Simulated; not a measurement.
## Abstraction of Br: CBrCl2F + CH2Br → CCl2F + CH2Br2

Species: CBrCl2F (bromodichlorofluoromethane) `FC(Cl)(Cl)Br`, singlet; CH2Br `[CH2]Br`, doublet; CCl2F (dichlorofluoromethyl radical) `F[C](Cl)Cl`, doublet; CH2Br2 (dibromomethane) `BrCBr`, singlet. A radical takes Br: the energy is the difference in strength between two C–Br bonds in different surroundings.

Shapes, held fixed at every level: PBE0-D4/def2-TZVP. Programs: an electronic-structure code. The zero-point and thermal change to 298 K, harmonic and unscaled (PBE0-D4/def2-TZVP), is +8.0 kJ/mol.

(1) Estimate ΔH(298 K) of this reaction.

## Answers

(1) The highest level, CCSD(T)/def2-TZVPP, gives ΔH(298 K) = -24.2 kJ/mol; the levels span -29.5 to -22.7. The column of differences is taken from that level and isn't an error. No measured value is set beside it here. Open shells run unrestricted. Relativity is left out for Br. Outer-core shells of Br are correlated in most correlated rows, in sets that cover them unevenly. Core time is wall time times threads, on shared x86 and Arm servers, and rough.

```tsv
level	kind	ΔH(298 K) (kJ/mol)	less CCSD(T)/def2-TZVPP	core time (sum over the molecules)
MP2/def2-TZVPP	perturbation theory	-22.7	+1.5	–
PBE-D4/def2-TZVPP	GGA	-28.6	-4.4	16 s
r2SCAN-D4/def2-TZVPP	meta-GGA	-24.3	-0.1	32 s
PBE0-D4/def2-TZVPP	global hybrid	-29.5	-5.3	20 s
r2SCAN0-D4/def2-TZVPP	global hybrid	-27.0	-2.8	35 s
wB97X-V/def2-TZVPP	range-separated hybrid	-27.8	-3.6	49 s
CCSD/def2-TZVPP	coupled cluster or CI	-26.2	-2.0	–
CCSD(T)/def2-TZVPP	coupled cluster or CI	-24.2	0.0	3.5 min
```

Timing: 28 timed runs behind this (inputs of 4 to 5 atoms) took 0.7 to 30 s of wall time each (median 3.7 s), on 2 to 4 threads of Arm Neoverse V1 (where recorded). For example: PBE-D4/def2-TZVPP single point (4 runs), 0.7 to 2.1 s each; PBE0-D4/def2-TZVP vibrational analysis (4 runs), 26 to 30 s each. This isn't a like-for-like benchmark. Some hosts were shared, and the program was a development build.
